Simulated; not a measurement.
C2H6CuN⁺, that is Cu(C2H4)(NH2) with one electron fewer. Charge 1, multiplicity 2. Geometry PBE0-D4/def2-SVP, that of the neutral singlet; atoms count from 1.

Cartesian coordinates in Å:
```
Cu -0.3380 0.3763 -0.1582
C 0.3676 -1.4464 0.3038
C 1.3475 -0.4907 0.5030
H -0.2371 -1.8206 1.1367
H 0.3360 -2.0428 -0.6143
H 2.1186 -0.3031 -0.2519
H 1.5461 -0.0815 1.4993
N -1.4655 1.6515 -0.6888
H -1.5856 1.9781 -1.6419
H -2.0897 2.1793 -0.0878
```

Estimate the Mulliken populations from the PBE0/def2-TZVP orbitals of the program.


```tsv
atom	charge (e)	spin (α − β)	d electrons
Cu1	0.22	0.06	9.67
C2	-0.19	0.01	–
C3	-0.20	0.01	–
H4	0.21	0.00	–
H5	0.21	0.00	–
H6	0.21	0.00	–
H7	0.21	0.00	–
N8	-0.27	0.98	–
H9	0.31	-0.03	–
H10	0.31	-0.03	–
```
Mulliken values depend strongly on the basis.

Where does the spin sit?

Summed by element: Cu 0.06, C 0.01, H -0.05, N 0.98, of 1 unpaired in all. Largest on single atoms: N8 0.98, Cu1 0.06, H9 -0.03.

And the Mayer bond orders between heavy atoms (over 0.3)?

Cu1–C2 0.50 (2.01 Å); Cu1–C3 0.51 (2.01 Å); Cu1–N8 0.85 (1.78 Å); C2–C3 1.47 (1.38 Å).
